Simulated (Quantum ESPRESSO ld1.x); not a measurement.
Species: the cadmium ion Cd2+. Configuration: [Kr] 4d10. Calculated with ld1.x of Quantum ESPRESSO 7.5: scalar-relativistic Kohn-Sham, LDA (Slater exchange, Perdew-Zunger correlation), spin-polarised, spherical densities, point nucleus, Latter tail correction.

Normalised radial functions P(r) = r R(r), r in bohr:

r,3d,4s,4d
0.003444,0.0001,0.1391,0.0001
0.005137,0.0005,0.1848,0.0002
0.007664,0.0014,0.2337,0.0005
0.01143,0.0042,0.2721,0.0015
0.01692,0.0123,0.2735,0.0043
0.02524,0.0351,0.1977,0.0122
0.03766,0.0952,0.0084,0.0331
0.05618,0.2383,-0.2676,0.0825
0.08314,0.5238,-0.4563,0.1794
0.124,0.9982,-0.2809,0.3329
0.185,1.5297,0.3165,0.4734
0.276,1.7536,0.7013,0.4201
0.4085,1.3895,0.1151,0.0236
0.6094,0.6697,-0.9705,-0.5869
0.9092,0.1649,-1.1838,-0.9401
1.356,0.0163,-0.5652,-0.8068
2.007,0.0005,-0.1189,-0.4569
2.995,0.0000,-0.0087,-0.1695
4.467,0.0000,-0.0001,-0.0328

3d: eigenvalue -414.41 eV, 0 radial nodes, <r> = 0.335 bohr, 90 % of the charge inside 0.529 bohr. 4s: eigenvalue -126.10 eV, 3 radial nodes at r = 0.0382, 0.153, 0.426 bohr, <r> = 0.878 bohr, 90 % of the charge inside 1.28 bohr. 4d: eigenvalue -31.927 eV, 1 radial node at r = 0.415 bohr, <r> = 1.27 bohr, 90 % of the charge inside 2.03 bohr.

Time and hardware: the run behind this took 1.6 s on one thread (processor not recorded).
